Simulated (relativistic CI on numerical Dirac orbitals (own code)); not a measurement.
Sg LIV: computed level list

Method of calculation: Dirac-Coulomb-Breit CI, orbitals from a KLI potential per configuration, model QED (radiative potential, 1s self-energy scaled to tabulated hydrogen-like ionisation energies), unscaled Slater integrals (own radial code, finite nucleus).

Configurations in the expansion (outside the closed core [Ar] 3d10): 4s²4p⁶4d¹⁰4f⁷, 4s²4p⁶4d⁹4f⁸, 4s²4p⁶4d¹⁰4f⁶5s, 4s²4p⁵4d¹⁰4f⁸, 4s²4p⁶4d¹⁰4f⁵5s², 4s²4p⁶4d¹⁰4f⁶5p, 4s4p⁶4d¹⁰4f⁸, 4s²4p⁶4d¹⁰4f⁶6s, 4p⁶4d¹⁰4f⁹, 4p⁶4d¹⁰4f⁷5s². Levels of other configurations are missing.

The lowest level is 4s²4p⁶4d¹⁰4f⁷ ⁴D°7/2, with 21 % of that term; Hund's rules for 4s²4p⁶4d¹⁰4f⁷ give ⁸S° with J = 7/2, of which the calculation keeps J, while another term leads.

```tsv
No.	Configuration	Term	J	E (cm⁻¹)	%	Landé g	jj configuration (%)
1	4s²4p⁶4d¹⁰4f⁷	⁴D°	7/2	0	21	1.262	4f7/2 (92)
2	4s²4p⁶4d¹⁰4f⁷	⁶P°	7/2	178376	24	1.292	4f5/2^5 4f7/2^2 (85)
3	4s²4p⁶4d¹⁰4f⁷	⁴H°	9/2	237980	23	1.132	4f5/2^5 4f7/2^2 (98)
4	4s²4p⁶4d¹⁰4f⁷	⁴F°	5/2	238767	20	1.195	4f5/2^5 4f7/2^2 (96)
5	4s²4p⁶4d¹⁰4f⁷	⁴K°	17/2	251995	29	1.079	4f5/2^5 4f7/2^2 (97)
6	4s²4p⁶4d¹⁰4f⁷	²H°	11/2	275344	20	1.079	4f5/2^5 4f7/2^2 (95)
7	4s²4p⁶4d¹⁰4f⁷	⁴D°	7/2	276380	16	1.163	4f5/2^5 4f7/2^2 (89)
8	4s²4p⁶4d¹⁰4f⁷	²I°	13/2	281838	23	1.065	4f5/2^5 4f7/2^2 (96)
9	4s²4p⁶4d¹⁰4f⁷	⁴S°	3/2	293081	20	1.658	4f5/2^5 4f7/2^2 (87)
10	4s²4p⁶4d¹⁰4f⁷	²G°	9/2	297428	18	1.112	4f5/2^5 4f7/2^2 (95)
11	4s²4p⁶4d¹⁰4f⁷	⁴I°	15/2	307935	21	1.096	4f5/2^5 4f7/2^2 (92)
12	4s²4p⁶4d¹⁰4f⁷	⁴H°	11/2	331075	20	1.132	4f5/2^5 4f7/2^2 (92)
13	4s²4p⁶4d¹⁰4f⁷	⁴D°	5/2	336004	20	1.086	4f5/2^5 4f7/2^2 (89)
14	4s²4p⁶4d¹⁰4f⁷	⁴H°	13/2	348699	20	1.106	4f5/2^5 4f7/2^2 (93)
15	4s²4p⁶4d¹⁰4f⁷	⁴F°	7/2	358670	20	1.042	4f5/2^5 4f7/2^2 (89)
16	4s²4p⁶4d¹⁰4f⁷	⁴D°	3/2	371289	30	0.880	4f5/2^5 4f7/2^2 (84)
17	4s²4p⁶4d¹⁰4f⁷	⁴D°	1/2	392393	59	0.259	4f5/2^5 4f7/2^2 (85)
18	4s²4p⁶4d¹⁰4f⁷	²G°	9/2	395394	22	1.025	4f5/2^5 4f7/2^2 (87)
19	4s²4p⁶4d¹⁰4f⁷	⁸S°	7/2	398878	30	1.278	4f5/2^4 4f7/2^3 (75)
20	4s²4p⁶4d¹⁰4f⁷	⁶D°	9/2	445154	26	1.180	4f5/2^4 4f7/2^3 (96)
21	4s²4p⁶4d¹⁰4f⁷	²F°	5/2	455447	30	0.863	4f5/2^5 4f7/2^2 (62)
22	4s²4p⁶4d¹⁰4f⁷	⁶I°	17/2	456178	33	1.068	4f5/2^4 4f7/2^3 (95)
23	4s²4p⁶4d¹⁰4f⁷	⁶P°	5/2	465400	32	1.245	4f5/2^4 4f7/2^3 (82)
24	4s²4p⁶4d¹⁰4f⁷	⁶I°	11/2	467007	36	1.109	4f5/2^4 4f7/2^3 (93)
25	4s²4p⁶4d¹⁰4f⁷	⁶D°	7/2	477476	26	1.093	4f5/2^4 4f7/2^3 (89)
26	4s²4p⁶4d¹⁰4f⁷	⁶I°	15/2	478308	33	1.104	4f5/2^4 4f7/2^3 (89)
27	4s²4p⁶4d¹⁰4f⁷	⁶I°	13/2	480690	38	1.095	4f5/2^4 4f7/2^3 (90)
28	4s²4p⁶4d¹⁰4f⁷	²O°	23/2	491431	44	1.044	4f5/2^4 4f7/2^3 (99)
29	4s²4p⁶4d¹⁰4f⁷	⁴N°	19/2	492687	30	1.045	4f5/2^4 4f7/2^3 (99)
30	4s²4p⁶4d¹⁰4f⁷	⁶D°	3/2	493243	17	1.205	4f5/2^4 4f7/2^3 (95)
31	4s²4p⁶4d¹⁰4f⁷	⁶D°	1/2	505006	48	2.043	4f5/2^4 4f7/2^3 (89)
32	4s²4p⁶4d¹⁰4f⁷	⁴H°	13/2	506444	30	1.077	4f5/2^4 4f7/2^3 (98)
33	4s²4p⁶4d¹⁰4f⁷	⁴G°	9/2	511152	24	1.084	4f5/2^4 4f7/2^3 (95)
34	4s²4p⁶4d¹⁰4f⁷	⁴K°	11/2	511289	23	1.080	4f5/2^4 4f7/2^3 (96)
35	4s²4p⁶4d¹⁰4f⁷	⁶G°	7/2	512407	29	1.112	4f5/2^4 4f7/2^3 (97)
36	4s²4p⁶4d¹⁰4f⁷	⁴N°	21/2	516751	28	1.044	4f5/2^4 4f7/2^3 (97)
37	4s²4p⁶4d¹⁰4f⁷	⁶P°	3/2	520260	31	1.528	4f5/2^4 4f7/2^3 (77)
38	4s²4p⁶4d¹⁰4f⁷	⁴L°	15/2	524606	29	1.031	4f5/2^4 4f7/2^3 (95)
39	4s²4p⁶4d¹⁰4f⁷	⁴H°	11/2	526367	34	1.070	4f5/2^4 4f7/2^3 (98)
40	4s²4p⁶4d¹⁰4f⁷	²F°	5/2	528481	21	1.054	4f5/2^4 4f7/2^3 (87)
41	4s²4p⁶4d¹⁰4f⁷	⁶G°	9/2	536761	18	1.080	4f5/2^4 4f7/2^3 (94)
42	4s²4p⁶4d¹⁰4f⁷	⁶G°	11/2	541519	22	1.068	4f5/2^4 4f7/2^3 (94)
43	4s²4p⁶4d¹⁰4f⁷	⁴G°	7/2	542855	35	0.982	4f5/2^4 4f7/2^3 (95)
44	4s²4p⁶4d¹⁰4f⁷	⁴K°	15/2	543238	28	1.059	4f5/2^4 4f7/2^3 (98)
45	4s²4p⁶4d¹⁰4f⁷	²I°	13/2	546011	16	1.084	4f5/2^4 4f7/2^3 (94)
46	4s²4p⁶4d¹⁰4f⁷	⁴D°	5/2	546378	19	1.034	4f5/2^4 4f7/2^3 (92)
47	4s²4p⁶4d¹⁰4f⁷	⁴I°	15/2	547715	26	1.112	4f5/2^4 4f7/2^3 (97)
48	4s²4p⁶4d¹⁰4f⁷	²H°	9/2	550032	35	0.965	4f5/2^4 4f7/2^3 (96)
49	4s²4p⁶4d¹⁰4f⁷	²L°	17/2	553747	34	1.018	4f5/2^4 4f7/2^3 (96)
50	4s²4p⁶4d¹⁰4f⁷	²M°	19/2	553853	32	1.050	4f5/2^4 4f7/2^3 (98)
51	4s²4p⁶4d¹⁰4f⁷	²I°	13/2	559481	44	1.045	4f5/2^4 4f7/2^3 (98)
52	4s²4p⁶4d¹⁰4f⁷	⁴L°	17/2	561298	36	1.077	4f5/2^4 4f7/2^3 (99)
53	4s²4p⁶4d¹⁰4f⁷	⁴D°	3/2	565559	29	0.814	4f5/2^4 4f7/2^3 (86)
54	4s²4p⁶4d¹⁰4f⁷	⁴H°	9/2	565806	28	1.062	4f5/2^4 4f7/2^3 (95)
55	4s²4p⁶4d¹⁰4f⁷	⁴H°	11/2	568047	27	1.058	4f5/2^4 4f7/2^3 (93)
56	4s²4p⁶4d¹⁰4f⁷	⁴H°	13/2	568699	19	1.051	4f5/2^4 4f7/2^3 (93)
57	4s²4p⁶4d¹⁰4f⁷	⁴F°	7/2	572696	23	1.101	4f5/2^4 4f7/2^3 (91)
58	4s²4p⁶4d¹⁰4f⁷	⁴G°	5/2	577291	41	0.761	4f5/2^4 4f7/2^3 (89)
59	4s²4p⁶4d¹⁰4f⁷	⁴D°	1/2	578168	54	0.573	4f5/2^4 4f7/2^3 (88)
60	4s²4p⁶4d¹⁰4f⁷	⁴D°	3/2	580645	28	1.024	4f5/2^4 4f7/2^3 (82)
61	4s²4p⁶4d¹⁰4f⁷	⁴H°	7/2	583541	26	0.997	4f5/2^4 4f7/2^3 (92)
62	4s²4p⁶4d¹⁰4f⁷	²I°	11/2	593544	24	1.026	4f5/2^4 4f7/2^3 (93)
63	4s²4p⁶4d¹⁰4f⁷	⁴D°	5/2	595554	41	1.276	4f5/2^4 4f7/2^3 (95)
64	4s²4p⁶4d¹⁰4f⁷	²I°	13/2	595691	20	1.019	4f5/2^4 4f7/2^3 (94)
65	4s²4p⁶4d¹⁰4f⁷	⁴K°	15/2	599072	29	1.043	4f5/2^4 4f7/2^3 (97)
66	4s²4p⁶4d¹⁰4f⁷	²G°	7/2	599082	34	0.976	4f5/2^4 4f7/2^3 (90)
67	4s²4p⁶4d¹⁰4f⁷	²L°	17/2	607873	29	1.038	4f5/2^4 4f7/2^3 (94)
68	4s²4p⁶4d¹⁰4f⁷	⁴G°	9/2	608415	30	1.141	4f5/2^4 4f7/2^3 (93)
69	4s²4p⁶4d¹⁰4f⁷	²M°	19/2	616356	41	1.062	4f5/2^4 4f7/2^3 (92)
70	4s²4p⁶4d¹⁰4f⁷	⁴G°	11/2	625424	30	1.082	4f5/2^4 4f7/2^3 (93)
```

Energies count from the lowest computed level; ° marks odd parity. Filled j subshells are mostly left out of the jj labels.

The mean weight of the leading LS term, summed over parents, in these 70 levels is 29 %, and that of the leading jj configuration (from the same eigenvectors) 92 %, so jj coupling describes them better and the LS labels are nominal.

At this charge energies of transitions that change n are usually good to better than 1 %, and those within a shell (Δn = 0) to a few per cent.

LS names give the leading component of a level, which can be under half, so a name can repeat, a term be missing and a line seem to break the LS rules.

The calculation behind this needed 21 s of wall time on one thread (processor not recorded).
